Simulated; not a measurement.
Values are calculated unless marked as measured or tabulated.
All-electron atom: Cf3+ in [Rn] 5f8 7s1 (not the ground configuration).

Code: a radial shooting solver on a logarithmic mesh with Libxc functionals. Model: scalar-relativistic Kohn-Sham, BLYP, spin-polarised, spherical densities, finite nucleus; open shells are filled with parallel spins first (spin-orbit coupling, left out, can overturn this in heavy ions); Fermi nuclear charge, rms radius 5.84 fm (estimated from 0.836 A^(1/3) + 0.57 fm).

Energy parts (Ry):
| part | energy |
|---|---|
| total | -65824.9838 |
| kinetic | 79571.9063 |
| electron-nucleus | -168361.5854 |
| Hartree | 24024.6713 |
| exchange-correlation | -1059.9759 |

Orbitals (lengths in bohr, moments of r in powers of bohr; r(90%) holds 90 % of the orbital's charge):
orbital,occ.,eigenvalue (Ry),r(90%)
1s up,1,-9961.542,0.0231
1s down,1,-9961.541,0.0231
2s up,1,-1911.504,0.0815
2s down,1,-1911.502,0.0815
2p up,3,-1551.393,0.0809
2p down,3,-1551.390,0.0809
3s up,1,-494.3382,0.198
3s down,1,-494.2751,0.198
3p up,3,-395.8143,0.210
3p down,3,-395.7475,0.210
3d up,5,-318.3379,0.198
3d down,5,-318.2850,0.198
4s up,1,-132.4705,0.413
4s down,1,-132.4294,0.413
4p up,3,-100.3581,0.453
4p down,3,-100.3237,0.453
4d up,5,-70.87034,0.479
4d down,5,-70.83189,0.479
4f up,7,-40.68025,0.485
4f down,7,-40.61945,0.485
5s up,1,-32.36307,0.830
5s down,1,-32.16946,0.828
5p up,3,-22.13915,0.946
5p down,3,-21.89294,0.944
5d up,5,-12.14316,1.12
5d down,5,-11.85822,1.12
6s up,1,-6.72499,1.79
6s down,1,-6.48298,1.81
6p up,3,-4.18285,2.23
6p down,3,-4.00518,2.26
5f up,7,-2.98755,1.69
5f down,1,-2.71106,1.73
7s up,1,-1.94743,4.07
7s down,0,-1.86791,4.14

The highest occupied level is 7s up at -26.496 eV. Spin moment in Bohr magnetons: 7. The density falls to 0.001 e/bohr^3 at r = 3.97 bohr. The spin density at the nucleus is 481.0 e/bohr^3 (1s 1.5, 2s -3.4, 3s -26.9, 4s 25.6, 5s -94.6, 6s 77.2, 7s 501.7).

The calculation behind this took 0.3 s (wall time) on one thread (processor not recorded).
